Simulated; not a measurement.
**Molecular dynamics of CH$_{4}$CdS**

The input (input.yaml):

```yaml
crystal:
  periodic: [false, false, false]
  atoms:
    - { symbol: C, position_ang: [-1.103138, 0.800806, -0.484247] }
    - { symbol: Cd, position_ang: [0.363569, -0.439132, 0.427656] }
    - { symbol: S, position_ang: [1.987917, -1.83337, 1.47264] }
    - { symbol: H, position_ang: [-1.995744, 0.208318, -0.733277] }
    - { symbol: H, position_ang: [-0.695763, 1.23865, -1.407768] }
    - { symbol: H, position_ang: [-1.38868, 1.613226, 0.20008] }
    - { symbol: H, position_ang: [2.893039, -1.656698, 0.479216] }
basis:
  gaussian: { orbitals: def2-SVP }
hamiltonian:
  xc: b3lyp
  dispersion: d4
md:
  timestep: 1.0
  n_steps: 150
  ensemble: nve
  temperature: 1000.0
  initial_velocities: maxwell_boltzmann
  seed: 745022
scf:
  lower_state_search: "off"
```

Run as:

```bash
$ dft run input.yaml --threads 1 --pin off --max-ram 2048MiB --backend cpu --events-out ev --progress --plain --runs-dir out
```

It starts from a relaxed structure.

Output, in part (step lines, the closing report, with atoms numbered from 0):

```
md step     0: t =     0.00 fs  T =  1000.0 K  F+E_penalty+E_count = -16500.44590268 eV  E_kin = 0.646300 eV  conserved = -16499.79960269 eV  (15 SCF iters)
[... lines left out ...]
Total energy: -16499.99283049 eV, -606.3635524238 hartree
Atom 0 at    -1.163822     0.807045    -0.415116 Å, force     0.937258     0.886514    -3.222858 eV/Å
Atom 1 at     0.374687    -0.439034     0.419212 Å, force    -0.720563    -0.268164    -0.286058 eV/Å
Atom 2 at     1.997224    -1.873486     1.434267 Å, force    -0.255424     0.539837    -0.147901 eV/Å
Atom 3 at    -2.210811     0.770122    -0.077117 Å, force     0.291634     0.156257     0.410454 eV/Å
Atom 4 at    -1.220277     0.654395    -1.588002 Å, force     0.027458    -0.520266     1.910406 eV/Å
Atom 5 at    -0.718919     1.846262    -0.521655 Å, force    -0.733433    -0.559546     0.971789 eV/Å
Atom 6 at     2.150006    -0.676651     2.063490 Å, force     0.453070    -0.234631     0.364169 eV/Å
Dipole moment:    -0.189108     0.365383    -0.114585 e Å
```

The steps, from the saved trajectory:

```csv
time (fs),T (K),potential energy less start (eV),conserved less start (meV/atom)
0.0,1000,0.000,0.00
5.0,609,0.260,1.11
10.0,520,0.315,0.77
15.0,455,0.355,0.48
20.0,627,0.250,1.30
25.0,805,0.129,0.53
30.0,462,0.363,2.26
35.0,214,0.529,2.97
40.0,209,0.531,2.79
45.0,564,0.300,2.62
50.0,577,0.290,2.44
55.0,565,0.289,1.12
60.0,313,0.459,2.16
65.0,468,0.350,0.98
70.0,671,0.221,1.09
75.0,680,0.214,0.95
80.0,559,0.288,0.41
85.0,467,0.355,1.49
90.0,612,0.257,0.85
95.0,560,0.295,1.55
100.0,537,0.313,1.99
105.0,382,0.411,1.71
110.0,478,0.354,2.43
115.0,552,0.303,1.90
120.0,489,0.347,2.36
125.0,276,0.486,2.62
130.0,325,0.451,2.18
135.0,457,0.370,2.72
140.0,612,0.265,1.98
145.0,658,0.233,1.66
150.0,317,0.453,1.74
```

The run went to its last step. The conserved energy stayed within 3.3 meV per atom of its start (net change 1.7 meV per atom), so the integration is sound. The temperature averaged 0.52 of the 1000 K drawn at the start: a run that starts near a minimum puts about half its kinetic energy into the potential. A run of 0.15 ps of so small a system gives no equilibrium averages.

The same pairs are bonded in the first frame and the last. Pairs count as bonded within 1.25 times the sum of covalent radii (0.12 Å more for H–H).

Last frame:

```xyz
7
Properties=species:S:1:pos:R:3
C -1.164 0.807 -0.415
Cd 0.375 -0.439 0.419
S 1.997 -1.873 1.434
H -2.211 0.770 -0.077
H -1.220 0.654 -1.588
H -0.719 1.846 -0.522
H 2.150 -0.677 2.063
```

Time of the run: 5.3 min on 1 thread of Arm Neoverse V2, with other jobs on the host, peak memory 0.14 GiB.
